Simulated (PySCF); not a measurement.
CH₄AlClSe, singlet, geometry from GFN2-xTB (such geometries of metal compounds can be far from the true shape); PySCF with B3LYP/6-31G, IEF-PCM(water).

Starting point, a job that works:

The PySCF input:
```python
from pyscf import gto, scf, dft, solvent

mol = gto.Mole()
mol.atom = '''
    Al    0.24920728   -0.24794525    0.70596465
    Cl    2.23958066    0.11790697    0.71101454
    C    -0.77026390   -1.06851441    2.19926112
    H    -1.15692454   -2.05842947    1.93930134
    H    -1.63726037   -0.46914785    2.49197457
    H    -0.14195835   -1.19084681    3.08496580
    Se   -0.92911104    0.33762532   -1.21560858
    H    -2.16506367   -0.13088059   -0.64590428
'''
mol.basis = '6-31g'
mol.verbose = 4
mol.build()

mf = dft.RKS(mol)
mf.xc = 'b3lyp'
mf = mf.PCM()
mf.with_solvent.method = 'IEF-PCM'
mf.with_solvent.eps = 78.3553
mf.kernel()
```

It converges to -3144.43349 Eh.

Edit:
```diff
 mf.with_solvent.method = 'IEF-PCM'
-mf.with_solvent.eps = 78.3553
+mf.with_solvent.eps = 'water'
 mf.kernel()
```

Problem. What does the program do after this edit?

Solution. Eps was given the solvent's name. The program stops before any SCF cycle: `TypeError: unsupported operand type(s) for -: 'str' and 'float'`.

Edit:
```diff
 mf.xc = 'b3lyp'
-mf = mf.PCM()
-mf.with_solvent.method = 'IEF-PCM'
-mf.with_solvent.eps = 78.3553
+mf.PCM()
 mf.kernel()
```

Problem. What happens when this is run?

Solution. mf.PCM() returns a new object, which wasn't kept. The run ends without an error, but with the wrong result: -3144.42221 Eh against -3144.43349 Eh for the correct input (7.07 kcal/mol).

Edit:
```diff
 mf = mf.PCM()
-mf.with_solvent.method = 'IEF-PCM'
+mf.with_solvent.method = 'IEFPCM-SMD'
 mf.with_solvent.eps = 78.3553
```

Problem. What does the program do after this edit?

Solution. The model's name is misspelt. The program stops before any SCF cycle: `RuntimeError: Unknown implicit solvent model: IEFPCM-SMD`.
